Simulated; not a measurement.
Consider the ligand exchange at a B–O bond: `FB(Cl)OC(F)(F)F` + `N=C=O` → `O=C=NB(F)Cl` + `OC(F)(F)F`.

Isolated molecules relaxed with PBE0-D4/def2-TZVP; ΔE leaves out vibrations. CCSD(T)/CBS adds triple-zeta CCSD(T) − MP2 to the extrapolated MP2 energy (def2 sets, frozen cores). This one scheme is used for every species. Functionals use def2-TZVPP. One conformer a species, not always the lowest.

Q: Is it downhill or uphill in electronic energy at CCSD(T)/CBS, and by how much? (Estimate.)

A: the program gave: Uphill: ΔE = +3.5 kJ/mol.

Q: What do these levels give: LDA (SPW92), CAM-B3LYP-D4, ωB97M-V, RPA@PBE/def2-TZVPP, MP2/def2-SVP, CCSD/CBS(def2)? (Best estimate.)

A: the program gave: LDA (SPW92) 0.6, CAM-B3LYP-D4 2.9, ωB97M-V 3.2, RPA@PBE/def2-TZVPP 6.9, MP2/def2-SVP -0.2, CCSD/CBS(def2) 3.5 kJ/mol.

Largest T1 diagnostic among the species: 0.018.

Leaving LDA and LC-ωPBE aside and taking each functional with its dispersion term where it has one, the values, not all of them listed here, spread over 6.0 kJ/mol, from HSE06-D4 to ωB97X-V. LDA lies +4.1 kJ/mol from PBE without D4.

Wall times of runs on species here: PBE0-D4/def2-TZVP vibrational analysis (4 runs), 16 s to 3.2 min each. They ran on 2 threads of AMD EPYC 7R13 (where recorded), plus one NVIDIA H100 GPU for one of the runs. Some shared hosts and GPUs; development build.
